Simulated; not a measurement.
Reactions of CH6B2S, SMILES `BSBC`.

Gas-phase electronic energies from the program, PBE0-D4/def2-TZVP geometries. CBS: MP2 limit from def2 TZ/QZ plus the TZ coupled-cluster correction, frozen cores. This one scheme is used for every species. DFT in def2-TZVPP. Elements past krypton have def2 core potentials. For Te outer-core shells are correlated without core-valence functions, which leaves a few kJ/mol of doubt a bond. Each species was taken in one conformer, which may not be the lowest. Close contacts that the SMILES don't draw, and that count in the energies: S···B 2.24 Å in `CBC(C)=S`.

```tsv
reaction	ωB97M-V (kcal/mol)
`BSBC` + `N=C=N` → `BN=C=N` + `CBS`	-11.0
`BSBC` + `CC=S` → `CBC(C)=S` + `BS`	8.4
`BSBC` + `N[SiH2][TeH]` → `B[Te][SiH2]N` + `CBS`	0.8
`BSBC` + `NC[SiH3]` → `CBNC[SiH3]` + `BS`	-19.8
`BSBC` + dimethylamine → `CBN(C)C` + `BS`	-20.0
`BSBC` + `COB(O)OC` → trimethyl borate + `BSB`	25.4
`BSBC` + `OB(O)[TeH]` → `C[Te]B(O)O` + `BSB`	10.6
`BSBC` + `N=C([SiH3])S` → `BSC(=N)[SiH3]` + `CBS`	-6.6
`BSBC` + `O=C(O)O` → `CBOC(=O)O` + `BS`	-11.8
`BSBC` + `[SiH3]N[SiH3]` → `CBN([SiH3])[SiH3]` + `BS`	-12.2
```

(1) Give the CCSD(T)/CBS values in the same order. (Estimate.)

Largest T1 diagnostic: 0.018, for `CBC(C)=S`.

## Answers

(1) The program gave: -10.0, 9.6, -0.6, -18.9, -19.5, 25.5, 8.7, -6.2, -11.0, -11.5 kcal/mol.

Wall times of runs on species here: PBE0-D4/def2-TZVP vibrational analysis (20 runs), 8 s to 3.5 min each. They ran on 2 to 4 threads of various AMD EPYC, Arm Neoverse and Intel Xeon processors (where recorded), plus one NVIDIA H100 GPU for 3 of the runs. Some shared hosts and GPUs; development build.
